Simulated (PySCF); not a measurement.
nitrogen trifluoride (F3N), singlet, at the geometry optimised at the base level. Base run: HF/STO-3G, frequencies (PySCF).

The PySCF input:
```python
from pyscf import gto, scf
from pyscf.hessian import thermo

mol = gto.Mole()
mol.atom = '''
    F     1.21615356   -0.27336906   -0.11143281
    N    -0.00431609    0.00539835    0.48337456
    F    -0.37075559    1.18683580   -0.14191010
    F    -0.84204100   -0.91766545   -0.12261508
'''
mol.basis = 'sto-3g'
mol.verbose = 3
mol.build()

mf = scf.RHF(mol)
mf.kernel()
hess = mf.Hessian().kernel()
freq = thermo.harmonic_analysis(mf.mol, hess)
thermo.dump_normal_mode(mf.mol, freq)
th = thermo.thermo(mf, freq['freq_au'], 298.15, 101325)
thermo.dump_thermo(mf.mol, th)
```

Variants of this job, named by their change:

| change | lowest frequency (cm⁻¹, imaginary negative) | highest frequency (cm⁻¹) | ZPE (kcal/mol) | G - E (kcal/mol) | S (cal/mol/K) | symmetry number |
|---|---|---|---|---|---|---|
| base | 503 | 1447 | 8.39 | -7.35 | 62.0 | 3 |
| geometry = the start, not optimised at this level | 499 | 1545 | 8.73 | -6.99 | 61.9 | 3 |
| pressure (Pa) = 1000000 | 503 | 1447 | 8.39 | -5.99 | 57.4 | 3 |
| basis, same geometry = cc-pVDZ | (withheld) | (withheld) | (withheld) | (withheld) | (withheld) | 3 |
| geometry = optimised, then displaced by 0.05 Å | 470 | 1742 | 8.74 | -7.64 | 64.2 | 1 |
| temperature (K) = 200 | 503 | 1447 | 8.39 | -1.47 | 57.7 | 3 |
| temperature (K) = 600 | 503 | 1447 | 8.39 | -27.59 | 71.5 | 3 |
| rotations projected out = off | 1 | 1447 | 8.39 | -10.80 | 75.6 | 3 |

Problem. Complete the blanks.

Solution. 
- basis, same geometry = cc-pVDZ, lowest frequency (cm⁻¹, imaginary negative): 530
- basis, same geometry = cc-pVDZ, highest frequency (cm⁻¹): 1067
- basis, same geometry = cc-pVDZ, ZPE (kcal/mol): 6.74
- basis, same geometry = cc-pVDZ, G - E (kcal/mol): -9.00
- basis, same geometry = cc-pVDZ, S (cal/mol/K): 62.1

Harmonic values, unscaled, for an ideal gas; the base geometry was optimised at the base level, and rows that don't name a geometry use it. With rotations not projected out, the near-zero frequency is a leftover rotation whose value is numerical noise; it is counted as a vibration, so that row's S and G - E are artefacts.
